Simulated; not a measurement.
Results of a calculation; reference values are marked as such.
Q: All-electron atom: Bk I in [Hg] 5f9 6p5.5 7s2 6f0.5 (fractional occupations, a model configuration). Code: a radial shooting solver on a logarithmic mesh with Libxc functionals. Model: scalar-relativistic Kohn-Sham, LDA (Slater exchange, Perdew-Wang correlation), spin-polarised, spherical densities, finite nucleus; open shells are filled with parallel spins first (spin-orbit coupling, left out, can overturn this in heavy ions); Fermi nuclear charge, rms radius 5.82 fm (estimated from 0.836 A^(1/3) + 0.57 fm). Some entries of the table are withheld. Estimate them.

| orbital | occ. | eigenvalue (Ry) | r(max) (bohr) | <1/r> (bohr^-1) |
|---|---|---|---|---|
| 1s up | 1 | -9699.402 | 0.007367 | 135.1 |
| 1s down | 1 | -9699.400 | 0.007367 | 135.1 |
| 2s up | 1 | -1851.757 | 0.04447 | 31.90 |
| 2s down | 1 | -1851.753 | 0.04447 | 31.90 |
| 2p up | 3 | -1509.706 | 0.03858 | 25.85 |
| 2p down | 3 | -1509.702 | 0.03858 | 25.85 |
| 3s up | 1 | -475.6311 | 0.1263 | 11.70 |
| 3s down | 1 | -475.5870 | 0.1263 | 11.70 |
| 3p up | 3 | -381.8364 | 0.1304 | 10.02 |
| 3p down | 3 | -381.7903 | 0.1304 | 10.02 |
| 3d up | 5 | -306.6840 | 0.1068 | 9.235 |
| 3d down | 5 | -306.6464 | 0.1068 | 9.236 |
| 4s up | 1 | -125.0006 | 0.2804 | 5.127 |
| 4s down | 1 | -124.9671 | 0.2804 | 5.127 |
| 4p up | 3 | -94.41130 | 0.3023 | 4.446 |
| 4p down | 3 | -94.37996 | 0.3023 | 4.446 |
| 4d up | 5 | -65.84166 | 0.3048 | 4.014 |
| 4d down | 5 | -65.80723 | 0.3048 | 4.015 |
| 4f up | 7 | -36.38353 | 0.2616 | 3.677 |
| 4f down | 7 | -36.33631 | 0.2617 | 3.677 |
| 5s up | 1 | -28.67268 | 0.5742 | 2.357 |
| 5s down | 1 | -28.53036 | 0.5736 | 2.362 |
| 5p up | 3 | -18.94842 | 0.6409 | 2.014 |
| 5p down | 3 | -18.77231 | 0.6401 | 2.019 |
| 5d up | 5 | -9.34167 | 0.7182 | 1.684 |
| 5d down | 5 | -9.13652 | 0.7167 | 1.689 |
| 6s up | 1 | -4.42728 | 1.209 | 1.002 |
| 6s down | 1 | -4.22355 | 1.211 | 0.9947 |
| 6p up | 3 | -2.14316 | 1.462 | 0.7788 |
| 6p down | 2.5 | -1.98684 | 1.473 | 0.7651 |
| 5f up | 7 | -0.68885 | 0.8986 | (1) |
| 7s up | 1 | -0.51056 | 3.110 | (2) |
| 5f down | 2 | -0.48517 | 0.8975 | (3) |
| 7s down | 1 | -0.48442 | 3.192 | (4) |
| 6f up | 0.5 | -0.02182 | (5) | 0.04079 |
| 6f down | 0 | -0.01891 | (6) | 0.04016 |

A: 
(1) 5f up <1/r> (bohr^-1): 1.111
(2) 7s up <1/r> (bohr^-1): 0.3476
(3) 5f down <1/r> (bohr^-1): 1.091
(4) 7s down <1/r> (bohr^-1): 0.3373
(5) 6f up r(max) (bohr): 25.26
(6) 6f down r(max) (bohr): 25.68

The calculation behind this took 0.51 s (wall time) on one thread (processor not recorded).
